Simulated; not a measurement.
Kinetic energies: the exact non-interacting value of the Kohn-Sham orbitals and orbital-free approximations, in hartree. Species: Hg+ [Xe] 4f14 5d10 6s1; Ni24+ [He] 2s2; La9+ [Kr] 4d10 5s2; N3+ [He] 2s2. Method: non-relativistic Kohn-Sham, exchange-only B88, spin-polarised, spherical densities, point nucleus; computed with a radial shooting solver on a logarithmic mesh with Libxc functionals. Every spin shell is full or empty, so the densities are truly spherical. Functionals are evaluated on that one density, not self-consistently.

functional          Hg+    Ni24+     La9+      N3+
exact           18409.0  936.800  8201.84  51.0727
Thomas-Fermi      17558   832.05   7780.4   45.662
von Weizsacker   6517.1   812.25   3278.0   45.918
TF + vW           24075   1644.3    11058   91.581
TF + vW/9         18282   922.30   8144.6   50.764
TF + vW/5         18862   994.50   8436.0   54.846
LC94              18412   922.88   8204.9   50.778
APBEK             18417   923.19   8208.6   50.792
revAPBEK          18442   930.12   8222.3   51.190
Perdew 92         18284   922.47   8145.3   50.774
Thakkar           18265   924.34   8149.1   50.879
Pearson           18254   885.73   8126.5   48.671
LKT               21337   1387.5   9704.1   77.175
PG1               20691   1321.4   9379.7   73.473
DePristo-Kress    18372   912.16   8190.3   50.089
Ernzerhof         18321   940.18   8166.1   51.768

Cost: 4 timed runs behind this took 0.11 to 0.41 s of wall time each, on one thread (processor not recorded).
